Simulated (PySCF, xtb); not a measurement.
C3H10Si3, SMILES C([SiH2][SiH2]C)#C[SiH3].

GFN2-xTB in xtb at its own geometry gives an orbital gap of 3.62 eV and a dipole moment of 0.53 D.

Geometry optimised at PBE0-D3(BJ)/def2-SVP. The structure was generated by enumeration, and PubChem lists no compound with its InChIKey, so it may never have been made. The values are those of a single conformer.

What does B3LYP/def2-TZVP (PySCF) give? (The exact figures need the calculation; the answer reports its results.)

gap 6.50 eV (levels -7.42 and -0.91 eV), dipole 0.93 D.
